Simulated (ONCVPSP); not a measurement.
# Building the ONCV potential for La (Z = 57) (PBE, scalar-relativistic).

ONCVPSP 4.0.1 was run on this input:

```
# ATOM AND REFERENCE CONFIGURATION
# atsym  z   nc   nv     iexc    psfile
  La 57.00    8    6        4      upf
#
#   n    l    f
    1    0    2.00
    2    0    2.00
    2    1    6.00
    3    0    2.00
    3    1    6.00
    3    2   10.00
    4    0    2.00
    4    1    6.00
    4    2   10.00
    5    0    2.00
    5    1    6.00
    5    2    1.00
    6    0    1.50
    6    1    0.50
#
# PSEUDOPOTENTIAL AND OPTIMIZATION
# lmax
    3
#
#   l,   rc,      ep,       ncon, nbas, qcut
    0    2.55    0.00    4    8    3.60
    1    2.50    0.00    4    8    4.50
    2    1.45    0.00    3    7    9.90
    3    2.65    0.20    4    8    4.40
#
# LOCAL POTENTIAL
# lloc, lpopt,  rc(5),   dvloc0
    4    5    0.95    1.00
#
# VANDERBILT-KLEINMAN-BYLANDER PROJECTORs
# l, nproj, debl
    0    2    1.20
    1    3    1.50
    2    2    1.80
    3    1    1.90
#
# MODEL CORE CHARGE
# icmod, fcfact, rcfact
    0    0.00    0.00
#
# LOG DERIVATIVE ANALYSIS
# epsh1, epsh2, depsh
   -5.00    5.00    0.04
#
# OUTPUT GRID
# rlmax, drl
    6.00    0.01
#
# TEST CONFIGURATIONS
# ncnf
    4
# nvcnf
#   n    l    f
    6
    4    2   10.00
    5    0    2.00
    5    1    6.00
    5    2    1.00
    6    0    2.00
    6    1    0.00
#
    6
    4    2   10.00
    5    0    2.00
    5    1    6.00
    5    2    1.00
    6    0    1.00
    6    1    0.00
#
    6
    4    2   10.00
    5    0    2.00
    5    1    6.00
    5    2    1.00
    6    0    0.00
    6    1    0.00
#
    6
    4    2   10.00
    5    0    2.00
    5    1    6.00
    5    2    2.00
    6    0    1.00
    6    1    0.00
#
```

Command:

```bash
oncvpsp.x < La.dat > La.out
```

Output (shortened: citation, most of the input echo, consistency checks and plot data are left out):

```
ONCVPSP  (Optimized Norm-Conservinng Vanderbilt PSeudopotential)
scalar-relativistic version 4.0.1

#   n    l    f        energy (Ha)
    1    0    2.00    -1.4241523E+03
    2    0    2.00    -2.2672772E+02
    2    1    6.00    -2.0320095E+02
    3    0    2.00    -4.8511027E+01
    3    1    6.00    -4.0999444E+01
    3    2   10.00    -3.0210869E+01
    4    0    2.00    -9.8131864E+00
    4    1    6.00    -7.3707850E+00
    4    2   10.00    -3.8373038E+00
    5    0    2.00    -1.4512239E+00
    5    1    6.00    -8.4367311E-01
    5    2    1.00    -1.3000630E-01
    6    0    1.50    -1.4677329E-01
    6    1    0.50    -5.9367334E-02

Reference configufation results
  iterations    27
  all-electron total energy (Ha)   -8.49324207D+03

Begin loop to  construct optimized pseudo wave functions
and semi-local pseudopoentials for all angular momenta

Calculating optimized projector #   1

 for l=   0

    Fraction of norm inside rc  0.957972
    Optimizing pswf for qcut=   3.60 a_B^-1,  ecut=   6.47 Ha
    Residual kinetic energy error=  2.55D-04 Ha

    Energy error per electron        Cutoff
         Ha          eV             Ha
         0.01000     0.27211        1.99
         0.00100     0.02721        5.16
         0.00010     0.00272       14.54
         0.00001     0.00027       27.53

Calculating optimized projector #   2

 for l=   0

    Fraction of norm inside rc  0.077163
    Optimizing pswf for qcut=   3.60 a_B^-1,  ecut=   6.47 Ha
    Residual kinetic energy error=  3.00D-04 Ha

    Energy error per electron        Cutoff
         Ha          eV             Ha
         0.01000     0.27211        1.77
         0.00100     0.02721        5.14
         0.00010     0.00272       10.52
         0.00001     0.00027       31.38

   Wellstate for l =  1  n =  7
     eigenvalue =   1.4406
     asymptotic potential =   1.9406
     half-point radius =  4.2921

Calculating optimized projector #   1

 for l=   1

    Fraction of norm inside rc  0.871979
    Optimizing pswf for qcut=   4.50 a_B^-1,  ecut=  10.11 Ha
    Residual kinetic energy error=  2.28D-05 Ha

    Energy error per electron        Cutoff
         Ha          eV             Ha
         0.01000     0.27211        3.55
         0.00100     0.02721        4.95
         0.00010     0.00272        8.42
         0.00001     0.00027       19.06

Calculating optimized projector #   2

 for l=   1

    Fraction of norm inside rc  0.032988
    Optimizing pswf for qcut=   4.50 a_B^-1,  ecut=  10.11 Ha
    Residual kinetic energy error=  8.26D-06 Ha

    Energy error per electron        Cutoff
         Ha          eV             Ha
         0.01000     0.27211        2.50
         0.00100     0.02721        3.81
         0.00010     0.00272        6.19
         0.00001     0.00027        9.89

Calculating optimized projector #   3

 for l=   1

    Fraction of norm inside rc  0.191324
    Optimizing pswf for qcut=   4.50 a_B^-1,  ecut=  10.11 Ha
    Residual kinetic energy error=  4.62D-04 Ha

    Energy error per electron        Cutoff
         Ha          eV             Ha
         0.01000     0.27211        4.37
         0.00100     0.02721        8.66
         0.00010     0.00272       15.60
         0.00001     0.00027       28.81

Calculating optimized projector #   1

 for l=   2

    Fraction of norm inside rc  0.975650
    Optimizing pswf for qcut=   9.91 a_B^-1,  ecut=  49.13 Ha
    Residual kinetic energy error=  2.72D-05 Ha

    Energy error per electron        Cutoff
         Ha          eV             Ha
         0.01000     0.27211       36.33
         0.00100     0.02721       41.94
         0.00010     0.00272       46.52
         0.00001     0.00027       93.71

Calculating optimized projector #   2

 for l=   2

    Fraction of norm inside rc  0.067078
    Optimizing pswf for qcut=   9.91 a_B^-1,  ecut=  49.13 Ha
    Residual kinetic energy error=  2.71D-05 Ha

    Energy error per electron        Cutoff
         Ha          eV             Ha
         0.01000     0.27211       32.47
         0.00100     0.02721       40.25
         0.00010     0.00272       45.98
         0.00001     0.00027       64.06

WARNING wellstate: localized bound state found for n= 4 l= 3
WARNING this state with energy -0.18032288
WARNING will be used for the first projector

Calculating optimized projector #   1

 for l=   3

    Fraction of norm inside rc  0.961487
    Optimizing pswf for qcut=   4.39 a_B^-1,  ecut=   9.65 Ha
    Residual kinetic energy error=  5.12D-02 Ha

    Energy error per electron        Cutoff
         Ha          eV             Ha
         0.01000     0.27211       24.76
         0.00100     0.02721       38.35
         0.00010     0.00272       50.98
         0.00001     0.00027       78.18

Construct Vanderbilt / Kleinmman-Bylander projectors

B matrix Hermiticity error, ll=   0
   1   2    8.6427E-05

  Orthonormal projector coefficients  1.4492E+01  1.0525E+00

B matrix Hermiticity error, ll=   1
   1   2    3.2659E-05
   1   3   -2.0088E-04
   2   3    3.9656E-05

  Orthonormal projector coefficients  1.2871E+01  2.0306E+00  3.7297E-01

B matrix Hermiticity error, ll=   2
   1   2    5.7154E-04

  Orthonormal projector coefficients -4.9642E+00 -1.8924E+00

Pseudoatom total energy -183.421883

Diagnostic tests using Vanderbilt-Kleinman-Bylander pseudopotentials
  1 or more projectors used as specified by nproj input data

   l    rcore       rmatch      e in        delta e   norm test  slope test

   0   2.5506367   2.6280795  -1.4512239   0.0000006   1.0001035   1.0000978
   0   2.5506367   2.6280795  -0.1467733   0.0000009   1.0000190   1.0000156

   1   2.5052707   2.5813362  -0.8436731  -0.0000006   1.0000780   1.0000822
   1   2.5052707   2.5813362  -0.0593673   0.0000008   1.0000238   1.0000221
   1   2.5052707   2.5813362   1.4406327   0.0000296   1.0001345   1.0001345

   2   1.4535782   1.4977120  -3.8373038  -0.0000437   1.0003081   1.0003066
   2   1.4535782   1.4977120  -0.1300063   0.0000114   1.0000551   1.0001050

   3   2.6597111   2.7404657  -0.1803229  -0.0000021   0.9999855   0.9999860

 Testing for bound ghosts
   n   l    E NL Schr. Eq   E Basis Diag.   E Cutoff

       0                       -8.058928     40.70  WARNING - GHOST(-)
   1   0       -1.451223       -1.451218     40.70
   2   0       -0.146772       -0.131410     40.70

   2   1       -0.843674       -0.843670     63.15
   3   1       -0.059367       -0.008252     63.15

   3   2       -3.837348       -3.837306    123.58
   4   2       -0.129995       -0.048875    123.58

       3                       -0.179784     42.04  WARNING - GHOST(-)

 Testing for highly-localized positive-energy ghosts
       l    <radius>/rc     E Basis Diag.   E Cutoff

       1        0.189740        1.174781     63.15  WARNING - GHOST(+)

       3        0.763914        2.781539     42.04  WARNING - GHOST(+)

Test configuration 0

   n   l     f        eae           eps        diff
   1   0  2.0000-1424.15226501
   2   0  2.0000 -226.72771774
   2   1  6.0000 -203.20095030
   3   0  2.0000  -48.51102686
   3   1  6.0000  -40.99944413
   3   2 10.0000  -30.21086872
   4   0  2.0000   -9.81318637
   4   1  6.0000   -7.37078497
   4   2 10.0000   -3.83730385   -3.83734758   -4.37D-05
   5   0  2.0000   -1.45122386   -1.45122321    6.46D-07
   5   1  6.0000   -0.84367311   -0.84367375   -6.39D-07
   5   2  1.0000   -0.13000630   -0.12999489    1.14D-05
   6   0  1.5000   -0.14677329   -0.14677237    9.22D-07
   6   1  0.5000   -0.05936733   -0.05936657    7.66D-07

    Total energies and differences
      AE_ref= -8.49324207D+03  AE_tst= -8.49324207D+03  dif=  0.00D+00
      PS_ref= -1.83421883D+02  PS_tst= -1.83421883D+02  dif= -2.10D-12
      PSP excitation error=  2.10D-12

Test configuration 1

   n   l     f        eae           eps        diff
   1   0  2.0000-1424.13117956
   2   0  2.0000 -226.70673945
   2   1  6.0000 -203.17998646
   3   0  2.0000  -48.48997445
   3   1  6.0000  -40.97839441
   3   2 10.0000  -30.18982646
   4   0  2.0000   -9.79216496
   4   1  6.0000   -7.34978495
   4   2 10.0000   -3.81635258   -3.81550161    8.51D-04
   5   0  2.0000   -1.43043826   -1.43018983    2.48D-04
   5   1  6.0000   -0.82320022   -0.82320489   -4.67D-06
   5   2  1.0000   -0.11356961   -0.11358220   -1.26D-05
   6   0  2.0000   -0.13522399   -0.13520933    1.47D-05

    Total energies and differences
      AE_ref= -8.49324207D+03  AE_tst= -8.49328529D+03  dif= -4.32D-02
      PS_ref= -1.83421883D+02  PS_tst= -1.83465103D+02  dif= -4.32D-02
      PSP excitation error= -2.84D-06

Test configuration 2

   n   l     f        eae           eps        diff
   1   0  2.0000-1424.34753378
   2   0  2.0000 -226.92230502
   2   1  6.0000 -203.39558312
   3   0  2.0000  -48.70554481
   3   1  6.0000  -41.19396476
   3   2 10.0000  -30.40536611
   4   0  2.0000  -10.00745267
   4   1  6.0000   -7.56500342
   4   2 10.0000   -4.03138876   -4.03194332   -5.55D-04
   5   0  2.0000   -1.64426872   -1.64463213   -3.63D-04
   5   1  6.0000   -1.03637706   -1.03643830   -6.12D-05
   5   2  1.0000   -0.31269927   -0.31265790    4.14D-05
   6   0  1.0000   -0.30662357   -0.30665144   -2.79D-05

    Total energies and differences
      AE_ref= -8.49324207D+03  AE_tst= -8.49306604D+03  dif=  1.76D-01
      PS_ref= -1.83421883D+02  PS_tst= -1.83245818D+02  dif=  1.76D-01
      PSP excitation error= -3.89D-05

Test configuration 3

   n   l     f        eae           eps        diff
   1   0  2.0000-1424.60227329
   2   0  2.0000 -227.17598930
   2   1  6.0000 -203.64930187
   3   0  2.0000  -48.95911438
   3   1  6.0000  -41.44753351
   3   2 10.0000  -30.65891751
   4   0  2.0000  -10.26030449
   4   1  6.0000   -7.81771601
   4   2 10.0000   -4.28376684   -4.28677355   -3.01D-03
   5   0  2.0000   -1.89340706   -1.89489278   -1.49D-03
   5   1  6.0000   -1.28320432   -1.28342753   -2.23D-04
   5   2  1.0000   -0.54013122   -0.54007621    5.50D-05

    Total energies and differences
      AE_ref= -8.49324207D+03  AE_tst= -8.49266590D+03  dif=  5.76D-01
      PS_ref= -1.83421883D+02  PS_tst= -1.82845519D+02  dif=  5.76D-01
      PSP excitation error= -1.97D-04

Test configuration 4

   n   l     f        eae           eps        diff
   1   0  2.0000-1424.07184463
   2   0  2.0000 -226.64423886
   2   1  6.0000 -203.11765590
   3   0  2.0000  -48.42809402
   3   1  6.0000  -40.91651924
   3   2 10.0000  -30.12770566
   4   0  2.0000   -9.73096311
   4   1  6.0000   -7.28856385
   4   2 10.0000   -3.75492499   -3.75694958   -2.02D-03
   5   0  2.0000   -1.37182894   -1.37278512   -9.56D-04
   5   1  6.0000   -0.76919815   -0.76947041   -2.72D-04
   5   2  2.0000   -0.07879746   -0.07873623    6.12D-05
   6   0  1.0000   -0.11493109   -0.11499151   -6.04D-05

    Total energies and differences
      AE_ref= -8.49324207D+03  AE_tst= -8.49325612D+03  dif= -1.41D-02
      PS_ref= -1.83421883D+02  PS_tst= -1.83435807D+02  dif= -1.39D-02
      PSP excitation error= -1.32D-04
```

Note: ghosts flagged at negative energy: s at -219.3 eV (a further GHOST(-) flag falls on a real empty level of the atom); GHOST(+) flagged for p at 32.0 eV, f at 75.7 eV. A true bound ghost makes a file unfit for plane-wave use.

The run took about 5.5 s on one core of a shared server CPU.
